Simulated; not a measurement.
Final energies of Al(OH)3 in kcal/mol relative to the state "singlet", each level at its own relaxed geometry (unnamed code in def2-TZVP; open shells unrestricted; singlets unrestricted at PBE, unrestricted at r2SCAN, unrestricted at B3LYP (VWN5), unrestricted at PBE0). Multiplicity 5 is not shown (unconverged, doubtful, dissociated or too high). These are local relaxations, not a global search.

The multiplicity alone is fixed; the levels may sit in different spatial states of the open shells.

The structure taken as zero, at PBE0/def2-TZVP:

```xyz
7

Al     0.0000     0.0000     0.0000
O     -1.0475    -1.3174     0.1430
H     -1.8850    -1.3569    -0.3153
O     -0.4195     1.3099    -0.9805
H      0.1471     2.0721    -1.0859
O      1.4670     0.0075     0.8376
H      1.7379    -0.7150     1.4010
```
Charge 0, spin multiplicity 1.

```tsv
state	ends at PBE0 as	PBE	r2SCAN	B3LYP (VWN5)	PBE0
singlet	bonds of the start, trigonal planar (C3h)	0.0	0.0	0.0	0.0
triplet	bonds of the start, pyramidal, angles summing to 291° (C1)	93.4	96.1	101.5	[?]
```

Question: Estimate the withheld PBE0 energies.

Answer: 
- triplet, PBE0: 100.6
